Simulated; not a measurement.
CH$_{6}$N$_{2}$OSi (`NC1(O)N[SiH2]1`). Total charge 0; spin multiplicity 1.

```xyz
11

N    -1.077   -0.780   -0.779
C    -0.247   -0.228    0.233
O    -0.571   -0.718    1.505
N     1.190   -0.242   -0.033
Si    0.589    1.384   -0.162
H    -2.022   -0.430   -0.691
H    -1.120   -1.791   -0.664
H     0.243   -0.705    2.019
H     1.497   -0.826   -0.799
H     0.411    2.017   -1.490
H     1.109    2.320    0.860
```

Problem. List the harmonic frequencies (cm⁻¹, unscaled) at PBE0-D4/def2-TZVP. (Best estimate.)

Solution. The calculation gave: 198, 239, 275, 374, 410, 488, 517, 565, 618, 661, 717, 753, 868, 922, 972, 1072, 1158, 1195, 1286, 1375, 1655, 2239, 2257, 3484, 3585, 3598, 3840.

Problem. Is this a minimum?

Solution. Yes, all 27 modes are real.

Problem. Give the ideal-gas thermochemistry at 298.15 K and 1 bar (rigid rotor, harmonic oscillator; point group C1, symmetry number 1).

Solution. Zero-point energy 211.3 kJ/mol; H(298) − E = 230.4 kJ/mol; entropy 320.9 J/(mol·K), of which translation 165.0, rotation 108.8, vibration 47.1; G(298) − E = 134.7 kJ/mol.

Problem. And at 400, 500, 600, 800 and 1000 K?

Solution. 
| T (K) | H − E (kJ/mol) | S (J/mol/K) | G − E (kJ/mol) |
| --- | --- | --- | --- |
| 400 | 242.7 | 356.2 | 100.2 |
| 500 | 256.8 | 387.8 | 63.0 |
| 600 | 272.7 | 416.6 | 22.7 |
| 800 | 307.9 | 467.1 | -65.8 |
| 1000 | 346.6 | 510.2 | -163.6 |

Wall-clock times of runs on this molecule (11 atoms): PBE0-D4/def2-TZVP relaxation, 32 s; PBE0-D4/def2-TZVP vibrational analysis, 2.5 min. They ran on 4 threads of Arm Neoverse V1. The hosts were shared, and the program was a development build.
